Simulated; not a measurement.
The numbers below are computed, except where a source is named.
All-electron atom: Bk+ in [Rn] 5f9 7s1. Code: a radial shooting solver on a logarithmic mesh with Libxc functionals. Model: scalar-relativistic Kohn-Sham, LDA (Slater exchange, VWN5 correlation), spin-unpolarised, spherical densities, finite nucleus; Fermi nuclear charge, rms radius 5.82 fm (estimated from 0.836 A^(1/3) + 0.57 fm).

Local quantities along the radius. ELF = 1/(1 + alpha^2) is the electron localisation function; alpha = (tau - tau_W)/tau_unif compares the Pauli kinetic energy density with that of the uniform gas. tau is taken from the large components.

r (bohr)     ELF    alpha
0.0006062  1.000  0.01624
0.0007171  1.000  0.01734
0.0008415  1.000  0.01861
0.0009955  1.000  0.02022
0.001168   1.000  0.02211
0.001382   0.999  0.02459
0.001622   0.999  0.02757
0.001918   0.999  0.03159
0.002251   0.999  0.03659
0.002663   0.998  0.04360
0.003125   0.997  0.05273
0.003697   0.996  0.06615
0.004338   0.993  0.08456
0.005132   0.987   0.1133
0.006022   0.977   0.1550
0.007124   0.952   0.2240
0.00836    0.902   0.3290
0.00989    0.797   0.5040
0.01161    0.638   0.7530
0.01373    0.460    1.083
0.01611    0.355    1.347
0.01906    0.343    1.385
0.02236    0.422    1.170
0.02646    0.567   0.8738
0.03105    0.689   0.6719
0.03673    0.745   0.5846
0.0431     0.718   0.6272
0.05098    0.589   0.8350
0.05983    0.421    1.172
0.07077    0.351    1.361
0.08305    0.444    1.120
0.09825    0.619   0.7850
0.1153     0.702   0.6523
0.1364     0.633   0.7609
0.16       0.426    1.161
0.1893     0.316    1.471
0.2222     0.462    1.079
0.2628     0.668   0.7046
0.3084     0.711   0.6383
0.3648     0.581   0.8488
0.4282     0.355    1.347
0.5065     0.327    1.435
0.5944     0.531   0.9393
0.7031     0.637   0.7556
0.8251     0.565   0.8774
0.976      0.448    1.110
1.145      0.422    1.170
1.355      0.484    1.033
1.59       0.526   0.9486
1.881      0.475    1.051
2.207      0.332    1.417
2.611      0.174    2.181
3.064      0.102    2.973
3.625      0.102    2.970
4.253      0.161    2.285
5.032      0.257    1.700
5.905      0.298    1.536
6.985      0.225    1.858
8.197      0.097    3.050
9.696      0.019    7.188

On this mesh the ELF has minima near r = 0.019, 0.071, 0.19, 0.51, 1.1, 3.1 bohr, which separate the shells, and maxima near 0.037 (0.75), 0.12 (0.70), 0.31 (0.71), 0.70 (0.64), 1.6 (0.53), 5.9 (0.30).

Self-consistent cycle (total energy in hartree, residual of the potential): 1: -32023.19589, 2e+01; 2: -32032.95322, 8e+00; 3: -32033.01262, 1e+00; 4: -32032.36581, 3e-01; 5: -32032.39300, 2e-01; 6: -32032.39588, 4e-02; 7: -32032.39745, 1e-02; 8: -32032.39750, 6e-04; 9: -32032.39751, 4e-04; 10: -32032.39751, 1e-04; 11: -32032.39751, 4e-06; 12: -32032.39751, 2e-07; 13: -32032.39751, 4e-08; 14: -32032.39751, 2e-08; 15: -32032.39751, 8e-09.

Cost: the calculation behind this needed 0.26 s on one thread (processor not recorded).
